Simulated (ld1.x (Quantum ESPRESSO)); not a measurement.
**Configuration tests for tungsten (PAW)**

tungsten, PAW, made with ld1.x (Quantum ESPRESSO) 7.5 (LDA (PZ), fully relativistic). Core [Kr] 4d10 4f14, reference 5s2 5p6 5d4 6s0 6p0 (charge +2). Waves: 5s (bound): rcut 1.55, rcutus 1.85 bohr; 6s (bound, empty): rcut 1.55, rcutus 1.85 bohr; 5p (bound): rcut 1.80, rcutus 2.54 bohr; 6p (bound, empty): rcut 1.80, rcutus 2.54 bohr; 5d (bound): rcut 1.45, rcutus 1.85 bohr; 5d channel at -1.1 Ry: rcut 1.45, rcutus 1.85 bohr. Local part: all-electron potential smoothed inside 1.65 bohr (lloc = -1). Core correction: Bessel-smoothed model core inside 1.65 bohr. Augmentation charge: GAUSS, radius 1.50 bohr.

Open shells are filled in proportion to 2j + 1 (rel_dist='average').

Energies are relative to the spin-unpolarised reference configuration 5s2 5p6 5d4 6s0 6p0; without spin polarisation the order of configurations can differ from experiment. Not all tests gave a result: 1 of 7 tests not solved or not reliable. Left out of the table: 5s2 5p6 5d3 6s2 6p1 (solver errors, printed error -271 meV).

```tsv
valence configuration	charge	ΔE all-electron (eV)	error AE − PS (meV)
5s2 5p6 5d4 6s2 6p0	0	-25.163	+4.5
5s2 5p6 5d4 6s1 6p0	+1	-16.026	+1.0
5s2 5p6 5d3 6s0 6p0	+3	25.696	-12
5s2 5p6 5d5 6s0 6p0	+1	-15.179	-3.8
5s2 5p5 5d4 6s2 6p0	+1	24.589	-83
5s2 5p6 5d4.5 6s1.5 6p0	0	-24.469	+0.1
```

These tests converged, but a pseudo level misses the all-electron one widely, so the file describes the atom poorly there or has found another state: 5s2 5p6 5d3 6s0 6p0: empty 6p by 11.8 eV.

The ghost test of this file was not conclusive.

The run behind this took 4.1 s on one thread (processor not recorded).
